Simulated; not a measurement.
Values are calculated unless marked as measured or tabulated.
All-electron atom: Cd3+ in [Ar] 3d10 4s2 4p5 4d9 5d1 (not the ground configuration). Code: a radial shooting solver on a logarithmic mesh with Libxc functionals. Model: Dirac Kohn-Sham, PBE, spin-unpolarised, spherical densities, finite nucleus; open shells fill j = l - 1/2 first; Fermi nuclear charge, rms radius 4.6087 fm.

Unscreened Slater integrals over Kohn-Sham orbitals (hartree). Large and small components are both included. Empty in this configuration: 5d5/2.

F0(5d3/2,5d3/2): 0.25748
F2(5d3/2,5d3/2): 0.13971
F0(5d3/2,4d5/2): 0.32959
F2(5d3/2,4d5/2): 0.070748
G2(5d3/2,4d5/2): 0.021833
G4(5d3/2,4d5/2): 0.017623
F0(5d3/2,4d3/2): 0.32994
F2(5d3/2,4d3/2): 0.070113
G0(5d3/2,4d3/2): 0.018470
G2(5d3/2,4d3/2): 0.021833
F0(5d3/2,4p3/2): 0.33554
F2(5d3/2,4p3/2): 0.059736
G1(5d3/2,4p3/2): 0.027011
G3(5d3/2,4p3/2): 0.020032
F0(5d3/2,5d5/2): 0.25673
F2(5d3/2,5d5/2): 0.13930
G2(5d3/2,5d5/2): 0.13928
G4(5d3/2,5d5/2): 0.094597
F0(4d5/2,4d5/2): 0.78328
F2(4d5/2,4d5/2): 0.39588
F4(4d5/2,4d5/2): 0.26126
F0(4d5/2,4d3/2): 0.78726
F2(4d5/2,4d3/2): 0.39781
G2(4d5/2,4d3/2): 0.39756
G4(4d5/2,4d3/2): 0.26240
F0(4d5/2,4p3/2): 0.85352
F2(4d5/2,4p3/2): 0.43007
G1(4d5/2,4p3/2): 0.54527
G3(4d5/2,4p3/2): 0.33593
F0(4d5/2,5d5/2): 0.32796
F2(4d5/2,5d5/2): 0.070077
F4(4d5/2,5d5/2): 0.030773
G0(4d5/2,5d5/2): 0.018518
G2(4d5/2,5d5/2): 0.021914
G4(4d5/2,5d5/2): 0.017637
F0(4d3/2,4d3/2): 0.79132
F2(4d3/2,4d3/2): 0.39984
F0(4d3/2,4p3/2): 0.85874
F2(4d3/2,4p3/2): 0.43370
G1(4d3/2,4p3/2): 0.55065
G3(4d3/2,4p3/2): 0.33941
F0(4d3/2,5d5/2): 0.32831
F2(4d3/2,5d5/2): 0.069455
G2(4d3/2,5d5/2): 0.021900
G4(4d3/2,5d5/2): 0.017576
F0(4p3/2,4p3/2): 0.94650
F2(4p3/2,4p3/2): 0.49741
F0(4p3/2,5d5/2): 0.33390
F2(4p3/2,5d5/2): 0.059325
G1(4p3/2,5d5/2): 0.027653
G3(4p3/2,5d5/2): 0.020344
F0(5d5/2,5d5/2): 0.25599
F2(5d5/2,5d5/2): 0.13892
F4(5d5/2,5d5/2): 0.094367

Cost: the run behind this took 0.09 s of wall time on one thread (processor not recorded).
